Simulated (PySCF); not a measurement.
beryllium atom (Be), singlet.

Input for PySCF:
```python
from pyscf import gto, scf, dft, solvent

mol = gto.M(
    atom='''
Be    0.000000    0.000000    0.000000
''',
    basis='aug-cc-pvdz',
    charge=0,
    spin=0,
    verbose=4,
)

mf = dft.RKS(mol)
mf.xc = 'pbe'
mf = mf.PCM()
mf.with_solvent.method = 'IEF-PCM'
mf.with_solvent.eps = 2.3741
mf.with_solvent.vdw_scale = 1.1
mf.kernel()
```

**Question.** What number of basis functions does PBE/aug-cc-pVDZ, IEF-PCM(toluene) (PySCF) give?

**Answer.** 23

**Question.** Estimate the total energy that PBE/aug-cc-pVDZ, IEF-PCM(toluene) returns for this input.

**Answer.** -14.628823 Ha
